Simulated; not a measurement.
`F/C=C(\F)C(F)(F)F` → `FC=C(F)F` + `F[C]F` at 600 K and 1 bar (difluorocarbene loss).

Program: an electronic-structure code. Geometries: PBE0-D4/def2-TZVP. ΔE: electronic, gas phase. CCSD(T)/CBS is the MP2 limit (def2-TZVPP, def2-QZVPP) plus CCSD(T) − MP2 in def2-TZVPP, frozen cores. This one scheme is used for every species.

| species | CCSD(T)/CBS energy (Eh) | H − E (kJ/mol) | S (J/(mol·K)) |
| --- | --- | --- | --- |
| `F/C=C(\F)C(F)(F)F` | -613.66934 | 173.7 | 447.9 |
| `FC=C(F)F` | -376.01861 | 117.4 | 349.0 |
| `F[C]F` | -237.54028 | 42.2 | 271.0 |

H − E and S are ideal-gas, rigid-rotor, harmonic terms from PBE0-D4/def2-TZVP. 1 Eh = 2625.50 kJ/mol, R = 8.31446 J/(mol·K).

Q: By hand: ΔE, ΔH, ΔS and ΔG.

A: ΔE = (-376.01861) + (-237.54028) − (-613.66934) = 0.11045 Eh = 290.0 kJ/mol. Δ(H − E) = 117.4 + 42.2 − 173.7 = -14.1, so ΔH = 275.9 kJ/mol. ΔS = 349.0 + 271.0 − 447.9 = 172.1 J/(mol·K). ΔG = 275.9 − 600 × (172.1)/1000 = 172.6 kJ/mol.

Q: By hand: the equilibrium constant, and the temperature at which ΔG would vanish if ΔH and ΔS stayed fixed.

A: log₁₀ K = −ΔG/(RT ln 10) = -15.0. ΔG = 0 at ΔH/ΔS = 1603 K.

The number of gas molecules changes by +1, which sets the sign of ΔS. A doubt of 5 kJ/mol in ΔE shifts log₁₀ K by 0.4 here. These are equilibria of isolated gas molecules and say nothing of rates. Largest T1 diagnostic: 0.017 (customary marks: 0.02 for closed shells, 0.045 for open ones).

Wall times of runs on species here (3 to 9 atoms): PBE0-D4/def2-TZVPP single point (3 runs), 0.77 to 2.2 s each; PBE0-D4/def2-TZVP vibrational analysis (3 runs), 4.8 s to 1.8 min each. They ran on 2 to 8 threads of AMD EPYC 7R13 or Arm Neoverse V1 (where recorded). Some hosts were shared, and the program was a development build.
